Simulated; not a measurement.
Input (CCSD(T)/cc-pVDZ):

Input:
```yaml
crystal:
  periodic: [false, false, false]
  atoms:
    - {symbol: C, position_ang: [-1.48612952, 0.22515758, 0.33021256]}
    - {symbol: C, position_ang: [-0.54091464, -0.98948741, 0.18312410]}
    - {symbol: C, position_ang: [0.70974864, -0.05032879, 0.19379081]}
    - {symbol: C, position_ang: [-0.34620454, 1.13416835, -0.17382777]}
    - {symbol: N, position_ang: [1.76495884, -0.41543867, -0.63463714]}
    - {symbol: H, position_ang: [-1.73302879, 0.42239304, 1.37809739]}
    - {symbol: H, position_ang: [-2.42270522, 0.21057874, -0.23751664]}
    - {symbol: H, position_ang: [-0.60874870, -1.43301497, -0.81417786]}
    - {symbol: H, position_ang: [-0.58987281, -1.78760055, 0.93251838]}
    - {symbol: H, position_ang: [0.95300413, 0.14405223, 1.27123106]}
    - {symbol: H, position_ang: [-0.22408537, 2.11994824, 0.29358299]}
    - {symbol: H, position_ang: [-0.35425218, 1.24003981, -1.26181390]}
    - {symbol: H, position_ang: [2.60597729, 0.07461581, -0.31925982]}
basis:
  gaussian:
    orbitals: cc-pVDZ
total_charge: -1
magnetization: {spin_polarized: false}
correlation: {method: ccsd_t, electrons: outside_noble_gas}
```

Output:

```
Functional definition: HF
integrals: 0.16 GiB planned
1006 factors; integrals over basis functions are off by at most 1.2e-3 eV
mean field: 0.37 GiB planned
mean field evaluation 1: about -5723.3511 eV, gradient 3.5e1 eV
mean field evaluation 2: about -5723.5750 eV, gradient 3.5e1 eV
mean field evaluation 4: about -5726.8142 eV, gradient 4.7e0 eV
mean field evaluation 8: about -5726.8815 eV, gradient 4.0e-4 eV
mean field evaluation 16: about -5726.8783 eV, gradient 1.0e0 eV
mean field -5726.88150311 eV, -210.4590134194 hartree, gradient 7.1e-6 eV, S^2 0.000000; 0 other end points of the search recorded, 0 dependent functions left out
5 core orbitals not correlated
reference -5726.88150311 eV, -210.4590134194 hartree; 15, 15 occupied and 90, 90 virtual orbitals, 1006 factors
second order -20.36610555 eV of doubles, -0.00000000 eV of singles
coupled cluster: 0.57 GiB planned
cycle   1  -21.11240696 eV  change   -7.5e-1 eV  update   1.0e-1
cycle   2  -21.64000514 eV  change   -5.3e-1 eV  update   3.1e-2
cycle   3  -21.77582093 eV  change   -1.4e-1 eV  update   2.0e-2
cycle   4  -21.77667005 eV  change   -8.5e-4 eV  update   6.2e-3
cycle   5  -21.77578081 eV  change    8.9e-4 eV  update   3.6e-3
cycle   6  -21.77615398 eV  change   -3.7e-4 eV  update   1.5e-3
cycle   7  -21.77541607 eV  change    7.4e-4 eV  update   6.2e-4
cycle   8  -21.77519367 eV  change    2.2e-4 eV  update   2.5e-4
cycle   9  -21.77526552 eV  change   -7.2e-5 eV  update   1.3e-4
cycle  10  -21.77529550 eV  change   -3.0e-5 eV  update   6.1e-5
cycle  11  -21.77527105 eV  change    2.4e-5 eV  update   2.8e-5
perturbative correction -0.74022177 eV, -0.0272026483 hartree
Total energy: -5749.39699593 eV, -211.2864425191 hartree
```

It need not be the lowest isomer of its formula. Whether it binds its extra electron was not tested at this geometry.
